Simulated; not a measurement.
`C[SiH](I)CF` and `C[SiH](C)I` differ in one atom or group.

PBE0-D4/def2-TZVP geometries, multiplicity 1. Each molecule was computed in one conformer, which needn't be the lowest.

Elements past krypton have def2 core potentials.

```
                                        property  `C[SiH](I)CF`
             HOMO–LUMO gap (PBE/def2-TZVPP) / eV           5.20
         HOMO–LUMO gap (ωB97M-V/def2-TZVPP) / eV          11.22
size of the dipole moment (B3LYP/def2-TZVPP) / D           0.74
           HOMO–LUMO gap (B3LYP/def2-TZVPP) / eV           6.79
           HOMO energy (ωB97M-V/def2-TZVPP) / eV          -9.82
           LUMO energy (ωB97M-V/def2-TZVPP) / eV           1.40
```

What does the change do to each property? (Best estimate.)

The program gave:
```json
{"property": "HOMO–LUMO gap (PBE/def2-TZVPP) / eV", "`C[SiH](C)I`": "5.34", "shift": "0.14"}
{"property": "HOMO–LUMO gap (ωB97M-V/def2-TZVPP) / eV", "`C[SiH](C)I`": "11.28", "shift": "0.06"}
{"property": "size of the dipole moment (B3LYP/def2-TZVPP) / D", "`C[SiH](C)I`": "2.28", "shift": "1.54"}
{"property": "HOMO–LUMO gap (B3LYP/def2-TZVPP) / eV", "`C[SiH](C)I`": "6.87", "shift": "0.08"}
{"property": "HOMO energy (ωB97M-V/def2-TZVPP) / eV", "`C[SiH](C)I`": "-9.52", "shift": "0.30"}
{"property": "LUMO energy (ωB97M-V/def2-TZVPP) / eV", "`C[SiH](C)I`": "1.75", "shift": "0.35"}
```

With PBE0 the HOMO rises by 0.29 eV and the LUMO rises by 0.39 eV, so the gap widens by about 0.10 eV. PBE moves the HOMO by 0.25 eV and ωB97M-V by 0.30 eV. Dipoles are sizes alone; their direction can turn.

B3LYP here is the variant with VWN-RPA as its local correlation; programs differ in this.

Spin–orbit coupling is left out; it splits and shifts lone-pair levels of the heavy atoms by tenths of an eV.

Positive LUMOs are unbound, so they and the gaps depend on the basis.

Wall-clock times of runs on species here (11 atoms): PBE0-D4/def2-TZVPP single point (2 runs), 3.5 to 5.5 s each on 2 to 4 threads; B97M-V/def2-TZVPP single point, 12 s on 4 threads; wB97M-V/def2-TZVPP single point (2 runs), 13 to 18 s each on 2 to 4 threads; PBE0-D4/def2-TZVP relaxation (2 runs), 13 to 21 s each on 2 to 4 threads, plus one NVIDIA H100 GPU for one of the runs; PBE0-D4/def2-TZVP vibrational analysis, 2.9 min on 4 threads. They ran on AMD EPYC 7R13 or Arm Neoverse V2. The hosts and some GPUs were shared, so the times are rough. The program was a development build.
